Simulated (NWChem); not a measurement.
```
         SMILES  formula  geometry optimised at
-  ------------  -------  ---------------------
A        C[Te]F   CH3FTe          PBE0/def2-SVP
B        S[Se]S   H2SeS2          PBE0/def2-SVP
C  [CH3][Zn][F]   CH3FZn          PBE0/def2-SVP
D        S[Te]S   H2TeS2          PBE0/def2-SVP
```

Task: Rank by vertical ionisation energy (ΔSCF), lowest first, as NWChem gives it at PBE/def2-SVP; def2 core potentials past Kr. Flexible species stand in one conformer each, which need not be the lowest.

Result: A (8.22 eV), D (8.59 eV), B (9.05 eV), C (10.87 eV)
